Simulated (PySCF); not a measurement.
Isomers of C6H9NS, mass 127.046 u with the commonest isotopes. Method used: PBE0-D3(BJ)/def2-SVP geometry optimisation, gas phase in PySCF 2.14.0. One conformer each, none proved a minimum here; rigid rotors.

**Question.** Order these by out-of-plane moment Σ m c² = (Ia + Ib − Ic)/2, largest first.
A. `[CH3:1][C@@H:2]1[CH2:3][CH2:4][C@H:5]([C:6]#[N:7])[S:8]1` with C1–C2–C3–C4 -157°, C2–C3–C4–C5 50°, C3–C4–C5–C6 79°, C4–C5–S8–C2 19°
B. `[CH3:1][CH:2]([CH3:3])[c:4]1[cH:5][cH:6][s:7][n:8]1` with C1–C2–C4–C5 -63°
C. `[CH2:1]=[CH:2][CH2:3][C@@H:4]([C:5]#[N:6])[S:7][CH3:8]` with C1–C2–C3–C4 117°, C2–C3–C4–C5 60°, C3–C4–S7–C8 -68°
D. `[CH3:1][C@@H:2]([SH:3])[C@@H:4]1[CH2:5][C@H:6]1[C:7]#[N:8]` with C1–C2–S3–H 61°, C1–C2–C4–C5 154°
E. `[CH3:1][C:2]#[C:3][CH2:4][N:5]([CH3:6])[CH:7]=[S:8]` with C3–C4–N5–C6 62°, C4–N5–C7–S8 -1°
F. `[CH3:1][CH2:2][CH2:3][c:4]1[cH:5][n:6][cH:7][s:8]1` with C1–C2–C3–C4 -60°, C2–C3–C4–C5 118°
G. `s1c(ccc1)N(C)C`
H. `[CH3:1][CH2:2][CH2:3][c:4]1[n:5][cH:6][cH:7][s:8]1` with C1–C2–C3–C4 -179°, C2–C3–C4–N5 107°

**Answer.** A (84.07 u·Å²), B (54.65 u·Å²), F (53.18 u·Å²), C (43.64 u·Å²), E (31.19 u·Å²), D (26.48 u·Å²), H (19.34 u·Å²), G (4.18 u·Å²).

**Question.** Order these by dipole moment, smallest first.
A. `[CH3:1][CH:2]([CH3:3])[c:4]1[cH:5][cH:6][s:7][n:8]1` with C1–C2–C4–C5 -63°
B. `[CH2:1]=[CH:2][CH2:3][C@@H:4]([C:5]#[N:6])[S:7][CH3:8]` with C1–C2–C3–C4 117°, C2–C3–C4–C5 60°, C3–C4–S7–C8 -68°
C. `CN(C)C1=CC=CS1`
D. `[CH3:1][C:2]#[C:3][CH2:4][N:5]([CH3:6])[CH:7]=[S:8]` with C3–C4–N5–C6 62°, C4–N5–C7–S8 -1°
E. `[CH3:1][C@@H:2]1[CH2:3][CH2:4][C@H:5]([C:6]#[N:7])[S:8]1` with C1–C2–C3–C4 -157°, C2–C3–C4–C5 50°, C3–C4–C5–C6 79°, C4–C5–S8–C2 19°
F. `[CH3:1][C@@H:2]([SH:3])[C@@H:4]1[CH2:5][C@H:6]1[C:7]#[N:8]` with C1–C2–S3–H 61°, C1–C2–C4–C5 154°
G. `[CH3:1][CH2:2][CH2:3][c:4]1[n:5][cH:6][cH:7][s:8]1` with C1–C2–C3–C4 -179°, C2–C3–C4–N5 107° (2-propylthiazole)

**Answer.** G (1.19 D), C (1.94 D), A (2.25 D), F (2.94 D), B (3.07 D), E (4.34 D), D (4.83 D).

**Question.** Order these by radius of gyration √(Σ m r²/M), largest first.
A. `CN(C)c1cccs1`
B. `[CH3:1][CH2:2][CH2:3][c:4]1[n:5][cH:6][cH:7][s:8]1` with C1–C2–C3–C4 -179°, C2–C3–C4–N5 107°
C. `[CH3:1][CH:2]([CH3:3])[c:4]1[cH:5][cH:6][s:7][n:8]1` with C1–C2–C4–C5 -63°
D. `[CH2:1]=[CH:2][CH2:3][C@@H:4]([C:5]#[N:6])[S:7][CH3:8]` with C1–C2–C3–C4 117°, C2–C3–C4–C5 60°, C3–C4–S7–C8 -68°
E. `[CH3:1][C:2]#[C:3][CH2:4][N:5]([CH3:6])[CH:7]=[S:8]` with C3–C4–N5–C6 62°, C4–N5–C7–S8 -1°
F. `[CH3:1][CH2:2][CH2:3][c:4]1[cH:5][n:6][cH:7][s:8]1` with C1–C2–C3–C4 -60°, C2–C3–C4–C5 118°
G. `[CH3:1][C@@H:2]([SH:3])[C@@H:4]1[CH2:5][C@H:6]1[C:7]#[N:8]` with C1–C2–S3–H 61°, C1–C2–C4–C5 154°

**Answer.** E (2.472 Å), G (2.349 Å), D (2.232 Å), B (2.194 Å), C (2.072 Å), F (2.031 Å), A (1.977 Å).

```json
{"SMILES": "CN(C)c1cccs1", "point group": "C1", "Ia (u·Å²)": "149.46", "Ib (u·Å²)": "351.13", "Ic (u·Å²)": "492.23", "κ": "-0.65", "μa (D)": "1.91", "μb (D)": "0.19", "μc (D)": "0.27"}
{"SMILES": "C[C@@H](S)[C@@H]1C[C@H]1C#N", "point group": "C1", "Ia (u·Å²)": "132.47", "Ib (u·Å²)": "594.76", "Ic (u·Å²)": "674.27", "κ": "-0.93", "μa (D)": "2.74", "μb (D)": "0.05", "μc (D)": "1.08"}
{"SMILES": "CC(C)c1ccsn1", "point group": "Cs", "Ia (u·Å²)": "128.70", "Ib (u·Å²)": "471.42", "Ic (u·Å²)": "490.83", "κ": "-0.97", "μa (D)": "0.51", "μb (D)": "2.19", "μc (D)": "0.00"}
{"SMILES": "C=CC[C@@H](C#N)SC", "point group": "C1", "Ia (u·Å²)": "203.10", "Ib (u·Å²)": "473.39", "Ic (u·Å²)": "589.20", "κ": "-0.74", "μa (D)": "0.70", "μb (D)": "2.89", "μc (D)": "0.76"}
{"SMILES": "CCCc1nccs1", "point group": "C1", "Ia (u·Å²)": "116.65", "Ib (u·Å²)": "514.51", "Ic (u·Å²)": "592.49", "κ": "-0.93", "μa (D)": "0.17", "μb (D)": "1.17", "μc (D)": "0.14"}
{"SMILES": "C[C@@H]1CC[C@H](C#N)S1", "point group": "C1", "Ia (u·Å²)": "192.55", "Ib (u·Å²)": "382.71", "Ic (u·Å²)": "407.13", "κ": "-0.89", "μa (D)": "2.94", "μb (D)": "2.41", "μc (D)": "2.11"}
{"SMILES": "CC#CCN(C)C=S", "point group": "C1", "Ia (u·Å²)": "172.35", "Ib (u·Å²)": "634.88", "Ic (u·Å²)": "744.85", "κ": "-0.90", "μa (D)": "3.51", "μb (D)": "3.32", "μc (D)": "0.11"}
{"SMILES": "CCCc1cncs1", "point group": "C1", "Ia (u·Å²)": "152.69", "Ib (u·Å²)": "424.53", "Ic (u·Å²)": "470.87", "κ": "-0.90", "μa (D)": "1.74", "μb (D)": "0.99", "μc (D)": "0.44"}
```

Cost: 8 timed runs behind this (PBE0-D3(BJ)/def2-SVP geometry optimisation; inputs of 17 atoms) took 69 s to 4.6 min of wall time each (median 2.9 min), on one thread of Intel Xeon Platinum 8375C (where recorded). Some hosts were shared with other jobs.
